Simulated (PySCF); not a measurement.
C₂H₆ClGa, charge +1, doublet, at a GFN2-xTB geometry (such geometries of metal compounds can be far from the true shape) (a state made from the parent by changing its charge; the spin is typed, not shown lowest).

PySCF was given this input:
```python
from pyscf import gto, scf

mol = gto.Mole()
mol.atom = '''
    Ga   -0.113187    0.044696   -0.082483
    C    -1.921726   -0.982946   -0.555037
    H    -1.857334   -1.242487   -1.613324
    H    -2.743211   -0.296523   -0.343974
    H    -1.913526   -1.858573    0.096770
    C    -0.375921    1.890249   -1.119339
    H    -0.667347    1.643297   -2.141419
    H     0.598654    2.377794   -1.054963
    H    -1.156774    2.432710   -0.583163
    Cl    1.472601   -0.581506    1.073136
'''
mol.basis = 'cc-pvdz'
mol.charge = 1
mol.spin = 1
mol.verbose = 4
mol.build()

mf = scf.UHF(mol)
mf = mf.density_fit(auxbasis='def2-universal-jkfit')
mf.kernel()
```

Question: What Mulliken (on the basis functions themselves) charges in atom order does DF-HF/cc-pVDZ (PySCF) give?

Answer: Ga1 0.76, C2 -0.24, H3 0.14, H4 0.14, H5 0.15, C6 -0.24, H7 0.14, H8 0.15, H9 0.14, Cl10 -0.15

Question: Estimate the number of basis functions that DF-HF/cc-pVDZ returns for this input.

Answer: 103

Question: Give the nuclear repulsion energy at the level DF-HF/cc-pVDZ.

Answer: 337.7592 Eh

Question: What is the computed total energy (DF-HF/cc-pVDZ)?

Answer: -66986.3611 eV

Question: What is the computed <S^2> (DF-HF/cc-pVDZ)?

Answer: 0.837

These values belong to the state on which the SCF converged, which isn't shown to be the lowest.
